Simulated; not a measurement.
Problem. The mean radii <r> (bohr) of the occupied orbitals of an atom or ion are listed with their occupations. All-electron calculation, Dirac Kohn-Sham, HCTH/407, spin-unpolarised, spherical densities, finite nucleus; Fermi nuclear charge, rms radius of each element as measured or else 0.836 A^(1/3) + 0.57 fm. Program: a radial shooting solver on a logarithmic mesh with Libxc functionals.

orbital  occ.      <r>
1s1/2       2  0.01088
2s1/2       2  0.04471
2p1/2       2  0.03523
2p3/2       4  0.04756
3s1/2       2   0.1176
3p1/2       2   0.1092
3p3/2       4   0.1312
3d3/2       4   0.1122
3d5/2       6   0.1183
4s1/2       2   0.2527
4p1/2       2   0.2487
4p3/2       4   0.2896
4d3/2       4   0.2818
4d5/2       6   0.2931
4f5/2       6   0.2733
4f7/2       8   0.2787
5s1/2       2   0.5062
5p1/2       2   0.5174
5p3/2       4   0.6012
5d3/2       4   0.6458
5d5/2       6   0.6728
6s1/2       2    1.083
6p1/2       2    1.181
6p3/2       4    1.445
5f5/2       6   0.8493
5f7/2       8   0.8733
7s1/2       2    3.047
6d3/2       4    2.266

Name the element and its charge. Open shells, if any, fill j = l - 1/2 first.

Solution. Z = 106, seaborgium, charge 0: Sg in [Rn] 5f14 6d4 7s2. The 1s radius gives Z: for a bare nucleus <r> = (2 gamma + 1)/(2Z) with gamma = sqrt(1 - (Z/c)^2), 0.0107 bohr for Z = 106, and screening makes it slightly larger (0.01088 here). The occupations add up to 106, and the charge is Z minus that.

The run behind this took 0.24 s (wall time) on one thread (processor not recorded).
